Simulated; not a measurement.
A structure relaxed at PBE-D4/def2-SVP, charge 0, singlet:

```tsv
atom	x (Å)	y (Å)	z (Å)
Cu1	-0.703	-1.657	-1.752
N2	-0.224	-0.398	-0.481
C3	-0.700	0.846	-0.257
C4	-0.029	1.446	0.831
C5	0.891	0.493	1.262
N6	0.739	-0.589	0.451
H7	-1.500	1.242	-0.892
H8	-0.192	2.444	1.248
H9	1.629	0.501	2.070
H10	1.241	-1.478	0.468
F11	-1.152	-2.851	-2.949
```

Question: Give its formula, name or SMILES and point group.

Answer: Cu(pzH)F (C₃H₄CuFN₂). Point group Cs (tolerance 0.1 Å).

Question: Summarise the bond lengths by kind (pairs closer than 1.2 times the sum of covalent radii, bridged metal pairs left out).

Answer: 2 × C–N 1.35 to 1.36 Å; 2 × C–C 1.39 to 1.41 Å; 1 × Cu–N 1.85 Å; 1 × Cu–F 1.75 Å; 1 × N–N 1.35 Å; 3 × C–H 1.09 to 1.10 Å; 1 × H–N 1.02 Å. The metal has 2 neighbours: N 1.85 Å, F 1.75 Å.

Cost: the PBE-D4/def2-SVP relaxation behind this (11 atoms in its input) took 12 s of wall time on 4 threads of Intel Xeon at 2.7 GHz. The host was shared, so the time is rough. The program was a development build.
